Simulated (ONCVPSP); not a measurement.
Before and after: ONCV potential for Th

```json
{
 "Element": "Th (Z = 90)",
 "Generator": "ONCVPSP 4.0.1",
 "Type": "optimised norm-conserving Vanderbilt (ONCV)",
 "Functional": "PBE",
 "Relativity": "scalar-relativistic",
 "Frozen core": "[Xe] 4f14 5d10",
 "Valence charge": "12",
 "Reference configuration": "6s2 6p6 6d2 7s2",
 "Partial waves": "6s+7s: rc 2.55 bohr, ncon 3, nbas 8, qcut 4.7 1/bohr, 2 projectors; 6p: rc 1.90 bohr, ncon 3, nbas 6, qcut 4.1 1/bohr, 1 projector; 6d: rc 3.15 bohr, ncon 4, nbas 8, qcut 2.7 1/bohr, 2 projectors, debl 2.7 Ha; f scattering state at 0.07 Ha: rc 3.15 bohr, ncon 3, nbas 6, qcut 3.4 1/bohr, 2 projectors, debl 1.2 Ha",
 "Local potential": "polynomial inside 1.80 bohr (lpopt 1, dvloc0 0 Ha)",
 "Core correction": "polynomial model core, fcfact 0.3"
}
```

In the f channel the program set the typed energies aside and used -0.140, 1.060 Ha.

All-electron outer shells of the reference configuration (PBE, scalar-relativistic, ld1.x):

| shell | level (eV) | outermost node (bohr) | outermost maximum (bohr) |
| --- | --- | --- | --- |
| 6s | -45.89 | 0.81 | 1.42 |
| 6p | -23.33 | 0.93 | 1.67 |
| 7s | -4.41 | 1.82 | 3.53 |
| 6d | -3.08 | 1.13 | 2.43 |

Change: local potential polynomial inside 1.80 bohr (lpopt 1, dvloc0 1.5 Ha).

Cutoffs: the cutoffs (Ha) at which the residual kinetic energy of the hardest occupied pseudo-wave falls to 1 and 0.1 mHa per electron; they do not see the model core or the augmentation charge, which bear on the density cutoff. Errors are all-electron minus pseudo energies relative to the spin-unpolarised reference configuration.

Question: How do hardness, ghosts and transferability respond?

Answer: The potential gets neither clearly harder nor softer (23 Ha and 41 Ha → 23 Ha and 41 Ha); of the 4 tests that both files solve, the error grows in 0 and shrinks in 1 by more than 15 % and 0.3 meV (median size 12.6 → 12.9 meV); neither file shows a bound ghost.

```csv
quantity,base,changed
"cutoff, loose",23 Ha,23 Ha
"cutoff, tight",41 Ha,41 Ha
bound ghosts,none,none
GHOST(+) flags under 300 eV,s at 62.3 eV,none
"error for 6s2 6p6 6d2 7s1, meV [ΔE 6.89 eV]",-4.5,-4.5
"error for 6s2 6p6 6d2 7s0, meV [ΔE 19.07 eV]",-20,-20
"error for 6s2 6p6 6d1 7s0, meV [ΔE 37.89 eV]",-5.8,-6.2
"error for 6s2 6p6 6d2 7s0 7p1, meV [ΔE 10.90 eV]",+82,+67
s: phases at 2.59 bohr within 0.05 rad from the reference energy up to (Ha; the scan ends near 5),2.0,2.5
p: phases at 1.93 bohr within 0.05 rad from the reference energy up to (Ha; the scan ends near 5),0.8,0.9
d: phases at 3.19 bohr within 0.05 rad from the reference energy up to (Ha; the scan ends near 5),4.6,4.6
f: phases at 3.19 bohr within 0.05 rad from the reference energy up to (Ha; the scan ends near 5),2.4,2.3
"rms error of d²Exc/dni dnj with the model core, mHa",1.34,1.34
```

Timing: two timed runs behind this took 6.9 s of wall time each, on one thread (processor not recorded).
